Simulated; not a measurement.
Neutral oganesson, 118 electrons, occupied as [Rn] 5f14 6d10 7s1.5 7p6 6f0.5 (fractional occupations, a model configuration).

Calculated with a radial shooting solver on a logarithmic mesh with Libxc functionals: scalar-relativistic Kohn-Sham, SCAN, spin-polarised, spherical densities, finite nucleus; open shells are filled with parallel spins first (spin-orbit coupling, left out, can overturn this in heavy ions); meta-GGA in the generalised Kohn-Sham scheme; Fermi nuclear charge, rms radius 6.14 fm (estimated from 0.836 A^(1/3) + 0.57 fm).

Energy parts (eV):
| part | energy |
|---|---|
| total | -1473900.45 |
| kinetic | 2057030.34 |
| electron-nucleus | -4022184.01 |
| Hartree | 511831.21 |
| exchange-correlation | -20577.99 |

Orbitals (lengths in bohr, moments of r in powers of bohr; r(max) is where P^2 peaks):
1s up: occ. 1; eigenvalue (eV) -222904.9; <1/r> 217.4; <r^4> 4.363e-08; r(max) 0.004485; <r> 0.008799
1s down: occ. 1; eigenvalue (eV) -222904.9; <1/r> 217.4; <r^4> 4.363e-08; r(max) 0.004485; <r> 0.008799
2s up: occ. 1; eigenvalue (eV) -46727.95; <1/r> 51.24; <r^4> 5.086e-06; r(max) 0.03066; <r> 0.03705
2s down: occ. 1; eigenvalue (eV) -46727.94; <1/r> 51.24; <r^4> 5.086e-06; r(max) 0.03066; <r> 0.03705
2p up: occ. 3; eigenvalue (eV) -33603.40; <1/r> 33.79; <r^4> 7.050e-06; r(max) 0.02959; <r> 0.03875
2p down: occ. 3; eigenvalue (eV) -33603.39; <1/r> 33.79; <r^4> 7.050e-06; r(max) 0.02959; <r> 0.03875
3s up: occ. 1; eigenvalue (eV) -12724.75; <1/r> 17.91; <r^4> 0.0001841; r(max) 0.08992; <r> 0.09755
3s down: occ. 1; eigenvalue (eV) -12724.74; <1/r> 17.91; <r^4> 0.0001841; r(max) 0.08992; <r> 0.09755
3p up: occ. 3; eigenvalue (eV) -9244.734; <1/r> 13.27; <r^4> 0.0003031; r(max) 0.1005; <r> 0.1092
3p down: occ. 3; eigenvalue (eV) -9244.731; <1/r> 13.27; <r^4> 0.0003031; r(max) 0.1005; <r> 0.1092
3d up: occ. 5; eigenvalue (eV) -7365.206; <1/r> 11.78; <r^4> 0.0002509; r(max) 0.08396; <r> 0.1015
3d down: occ. 5; eigenvalue (eV) -7365.197; <1/r> 11.78; <r^4> 0.0002509; r(max) 0.08396; <r> 0.1015
4s up: occ. 1; eigenvalue (eV) -3762.469; <1/r> 7.757; <r^4> 0.003414; r(max) 0.2001; <r> 0.2081
4s down: occ. 1; eigenvalue (eV) -3762.460; <1/r> 7.757; <r^4> 0.003414; r(max) 0.2001; <r> 0.2081
4p up: occ. 3; eigenvalue (eV) -2638.976; <1/r> 6.076; <r^4> 0.006000; r(max) 0.2287; <r> 0.2383
4p down: occ. 3; eigenvalue (eV) -2638.966; <1/r> 6.076; <r^4> 0.006000; r(max) 0.2287; <r> 0.2383
4d up: occ. 5; eigenvalue (eV) -1922.978; <1/r> 5.393; <r^4> 0.007368; r(max) 0.2321; <r> 0.2468
4d down: occ. 5; eigenvalue (eV) -1922.961; <1/r> 5.393; <r^4> 0.007368; r(max) 0.2321; <r> 0.2468
4f up: occ. 7; eigenvalue (eV) -1290.238; <1/r> 5.006; <r^4> 0.006489; r(max) 0.1950; <r> 0.2331
4f down: occ. 7; eigenvalue (eV) -1290.217; <1/r> 5.006; <r^4> 0.006489; r(max) 0.1950; <r> 0.2331
5s up: occ. 1; eigenvalue (eV) -1045.233; <1/r> 3.683; <r^4> 0.04756; r(max) 0.3965; <r> 0.4076
5s down: occ. 1; eigenvalue (eV) -1045.260; <1/r> 3.683; <r^4> 0.04756; r(max) 0.3965; <r> 0.4076
5p up: occ. 3; eigenvalue (eV) -667.6721; <1/r> 2.938; <r^4> 0.09106; r(max) 0.4619; <r> 0.4775
5p down: occ. 3; eigenvalue (eV) -667.6999; <1/r> 2.938; <r^4> 0.09107; r(max) 0.4619; <r> 0.4775
5d up: occ. 5; eigenvalue (eV) -400.4090; <1/r> 2.524; <r^4> 0.1502; r(max) 0.5056; <r> 0.5341
5d down: occ. 5; eigenvalue (eV) -400.4043; <1/r> 2.524; <r^4> 0.1503; r(max) 0.5055; <r> 0.5341
5f up: occ. 7; eigenvalue (eV) -160.5709; <1/r> 2.116; <r^4> 0.2926; r(max) 0.5444; <r> 0.6105
5f down: occ. 7; eigenvalue (eV) -160.5204; <1/r> 2.116; <r^4> 0.2930; r(max) 0.5443; <r> 0.6106
6s up: occ. 1; eigenvalue (eV) -225.6379; <1/r> 1.734; <r^4> 0.7163; r(max) 0.7690; <r> 0.8051
6s down: occ. 1; eigenvalue (eV) -225.8103; <1/r> 1.732; <r^4> 0.7196; r(max) 0.7692; <r> 0.8058
6p up: occ. 3; eigenvalue (eV) -117.0252; <1/r> 1.323; <r^4> 1.761; r(max) 0.9356; <r> 1.002
6p down: occ. 3; eigenvalue (eV) -117.3360; <1/r> 1.322; <r^4> 1.770; r(max) 0.9362; <r> 1.003
6d up: occ. 5; eigenvalue (eV) -41.1199; <1/r> 0.9994; <r^4> 5.544; r(max) 1.145; <r> 1.296
6d down: occ. 5; eigenvalue (eV) -41.2716; <1/r> 1.000; <r^4> 5.494; r(max) 1.142; <r> 1.295
6f up: occ. 0.5; eigenvalue (eV) -0.2750; <1/r> 0.03875; <r^4> 874800; r(max) 26.64; <r> 27.86
7s up: occ. 1; eigenvalue (eV) -32.3528; <1/r> 0.7243; <r^4> 19.09; r(max) 1.619; <r> 1.799
7s down: occ. 0.5; eigenvalue (eV) -32.3571; <1/r> 0.7316; <r^4> 18.53; r(max) 1.613; <r> 1.785
7p up: occ. 3; eigenvalue (eV) -11.2230; <1/r> 0.4902; <r^4> 84.12; r(max) 2.206; <r> 2.564
7p down: occ. 3; eigenvalue (eV) -10.8283; <1/r> 0.4859; <r^4> 89.59; r(max) 2.244; <r> 2.597

The highest occupied level is 6f up at -0.275 eV. Summed over all electrons, <r^2> = 506.1 bohr^2, which gives a Langevin (diamagnetic) susceptibility term of -401 x 10^-6 cm^3/mol. The spin density at the nucleus is 2907 e/bohr^3 (1s 10, 2s 5, 3s 6, 4s 3, 5s 11, 6s 67, 7s 2805). Spin moment in Bohr magnetons: 1.

Run time: the run behind this needed 0.61 s of wall time on one thread (processor not recorded).
